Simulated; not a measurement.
Reactions of `C[SiH]([AlH2])Cl`.

Calculated with an electronic-structure code (gas phase, PBE0-D4/def2-TZVP geometries, no zero-point term in ΔE). CCSD(T)/CBS adds triple-zeta CCSD(T) − MP2 to the extrapolated MP2 energy (def2 sets, frozen cores). This one scheme is used for every species. Functionals use def2-TZVPP. For Br, Ge outer-core shells are correlated without core-valence functions, which leaves a few kJ/mol of doubt a bond. Scalar relativity is left out up to krypton. Each species was taken in one conformer, which may not be the lowest.

```csv
reaction,CCSD(T)/CBS(def2) (eV)
`C[SiH]([AlH2])Cl` + `[CH2]1[NH][AlH]1` → `[AlH2][N]1[CH2][AlH]1` + `C[SiH2]Cl`,-1.20
`C[SiH]([AlH2])Cl` + `CO[SiH](F)S` → `CO[SiH](F)SC` + `[AlH2][SiH2]Cl`,0.55
`C[SiH]([AlH2])Cl` + `CCNC` → `CC[N](C)[AlH2]` + `C[SiH2]Cl`,-1.04
`C[SiH]([AlH2])Cl` + `[CH3][GeH]([F])[F]` → `[CH3][Ge]([F])([F])[AlH2]` + `C[SiH2]Cl`,-0.31
`C[SiH]([AlH2])Cl` + `[F][Zn][CH2]S` → `C[CH](S)[Zn][F]` + `[AlH2][SiH2]Cl`,0.53
`C[SiH]([AlH2])Cl` + `COCO` → `[AlH2][SiH2]Cl` + `COCOC`,0.91
`C[SiH]([AlH2])Cl` + `BNC` → `CN[BH][AlH2]` + `C[SiH2]Cl`,?
`C[SiH]([AlH2])Cl` + `CCCS` → `CCC[S][AlH2]` + `C[SiH2]Cl`,?
`C[SiH]([AlH2])Cl` + H–F → `C[SiH](F)Cl` + `[AlH3]`,?
`C[SiH]([AlH2])Cl` + HBr → `C[SiH](Cl)Br` + `[AlH3]`,-1.09
```

(1) Fill in the missing values. (Best estimate.)

Largest T1 diagnostic: 0.016, for `[F][Zn][CH2]S`.

Answers

(1) The calculation gave: `C[SiH]([AlH2])Cl` + `BNC` → `CN[BH][AlH2]` + `C[SiH2]Cl`: +0.27 eV; `C[SiH]([AlH2])Cl` + `CCCS` → `CCC[S][AlH2]` + `C[SiH2]Cl`: -1.29 eV; `C[SiH]([AlH2])Cl` + H–F → `C[SiH](F)Cl` + `[AlH3]`: -1.54 eV.

Wall times of runs on species here (2 to 15 atoms): PBE0-D4/def2-TZVPP single point (24 runs), 0.15 to 12 s each on 2 to 4 threads, plus one NVIDIA H100 GPU for one of the runs; PBE0-D4/def2-TZVP vibrational analysis (19 runs), 1.2 s to 3.5 min each on 2 to 4 threads. They ran on various AMD EPYC, Arm Neoverse and Intel Xeon processors (where recorded). Some hosts and some GPUs were shared, so the times are rough. The program was a development build.
